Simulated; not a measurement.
Reactions of CH6AlBTe (`CB[Te][AlH2]`).

Calculated with an electronic-structure code (gas phase, PBE0-D4/def2-TZVP geometries, no zero-point term in ΔE). CCSD(T)/CBS is the MP2 limit (def2-TZVPP, def2-QZVPP) plus CCSD(T) − MP2 in def2-TZVPP, frozen cores. This one scheme is used for every species. Elements past krypton have def2 core potentials. For Te outer-core shells are correlated without core-valence functions, which leaves a few kJ/mol of doubt a bond. Each species was taken in one conformer, which may not be the lowest.

**Question.** Order these by ΔE at CCSD(T)/CBS, lowest first. (Best estimate.)
A. `CB[Te][AlH2]` + `C=C[SiH2]S` → `C=C[SiH2][S][AlH2]` + `CB[TeH]`
B. `CB[Te][AlH2]` + `N[SiH2]F` → `F[SiH2][NH][AlH2]` + `CB[TeH]`
C. `CB[Te][AlH2]` + `CB(F)[SiH3]` → `F[B]([AlH2])[SiH3]` + `CB[Te]C`
D. `CB[Te][AlH2]` + CH₄ → `CB[Te]C` + `[AlH3]`
E. `CB[Te][AlH2]` + H₂ → `CB[TeH]` + `[AlH3]`
F. `CB[Te][AlH2]` + `CCCl` → `[AlH2][CH2]Cl` + `CB[Te]C`
G. `CB[Te][AlH2]` + `OC=S` → `[AlH2][O]C=S` + `CB[TeH]`

**Answer.** G (-7.0 kcal/mol), A (-4.4 kcal/mol), B (+0.9 kcal/mol), E (+22.7 kcal/mol), F (+28.3 kcal/mol), D (+36.2 kcal/mol), C (+47.2 kcal/mol).

Largest T1 diagnostic: 0.018, for `[AlH2][O]C=S`.

Wall-clock times of runs on species here (2 to 12 atoms): PBE0-D4/def2-TZVPP single point (16 runs), 0.05 to 4.7 s each; PBE0-D4/def2-TZVP vibrational analysis (14 runs), 0.15 s to 3.6 min each. They ran on 2 to 4 threads of various AMD EPYC, Arm Neoverse and Intel Xeon processors (where recorded). Some hosts were shared, so the times are rough. The program was a development build.
